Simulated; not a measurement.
A set of 12 reactions (isomerisation), with CCSD(T)/CBS values in kJ/mol:

```csv
reaction,ΔE
`BN1C[SiH2]1` → `CB1N[SiH2]1`,-77.7
`FBN[CH2][SnH3]` → `[CH3][SnH2][B](N)F`,-79.3
`BNCC=C` → `BNC(=C)C`,-31.2
`B[SiH](C)CO` → `B[SiH2]COC`,78.1
`C[C@@H]1CCC[C@H](C)C1` → `CC[C@@H]1CCC[C@H]1C`,28.2
`CC=C(O)O` → `COCC=O`,59.2
`B[SiH2]BO` → `BOB[SiH3]`,-124.0
`CC(C)=CN` → `NCC1CC1`,54.9
`O[SiH](O)C#C[SiH3]` → `O[Si]1([SiH3])C=CO1`,67.5
`CCC=S` → `C=CCS`,14.1
`C=CC(C)CC` → `C=CC(C)(C)C`,-7.1
`O[SiH2][S][GeH3]` → `[SiH3][O][GeH2][SH]`,26.1
```

Gas-phase electronic energies from the program, PBE0-D4/def2-TZVP geometries. CCSD(T)/CBS adds triple-zeta CCSD(T) − MP2 to the extrapolated MP2 energy (def2 sets, frozen cores). DFT in def2-TZVPP. B3LYP here is the variant with VWN-RPA as its local correlation; programs differ in this. Elements past krypton have def2 core potentials. For Ge, Sn outer-core shells are correlated without core-valence functions, which leaves a few kJ/mol of doubt a bond. Scalar relativity is left out up to krypton. One conformer a species, not always the lowest.

(1) Give the mean, mean absolute and largest difference (level minus CCSD(T)/CBS, kJ/mol) for: PBE-D4, B3LYP-D4, ωB97X-V, ωB97M-V, B2PLYP, PBE, r2SCAN, PBE0, HF/def2-TZVPP, CCSD/def2-TZVPP, CCSD(T)/def2-TZVPP, MP2/def2-QZVPP, MP2/CBS(def2), CCSD/CBS(def2). (An estimate is asked.)

The largest T1 diagnostic in the set is 0.016, for `B[SiH2]BO` (customary mark 0.02).

CCSD(T)/CBS is a level of theory with its own doubt, and the functionals carry their triple-zeta basis error, so these figures describe this set and don't rank the functionals.

## Answers

(1) Computed: 
```tsv
level	mean	mean absolute	largest
PBE-D4	-1.5	9.2	-47.9
B3LYP-D4	-0.1	5.4	13.5
ωB97X-V	-4.2	6.5	-28.3
ωB97M-V	-1.7	2.8	-13.6
B2PLYP	0.0	4.5	-6.7
PBE	-1.5	9.2	-44.2
r2SCAN	-1.1	5.6	-25.2
PBE0	-2.6	8.2	-41.1
HF/def2-TZVPP	-1.8	14.2	28.8
CCSD/def2-TZVPP	-1.4	3.7	-8.8
CCSD(T)/def2-TZVPP	-1.1	2.6	-6.8
MP2/def2-QZVPP	0.6	4.1	11.6
MP2/CBS(def2)	1.1	4.7	12.2
CCSD/CBS(def2)	-0.3	2.0	4.3
```

Wall-clock times of runs on species here (10 to 24 atoms): PBE-D4/def2-TZVPP single point (24 runs), 1 to 7 s each on 2 to 4 threads, plus one NVIDIA H100 GPU for 5 of the runs; PBE0-D4/def2-TZVP vibrational analysis (12 runs), 87 s to 3.5 min each on 2 to 4 threads, plus one NVIDIA H100 GPU for one of the runs. They ran on various AMD EPYC, Arm Neoverse and Intel Xeon processors (where recorded). Some hosts and some GPUs were shared with other jobs. The program was a development build.
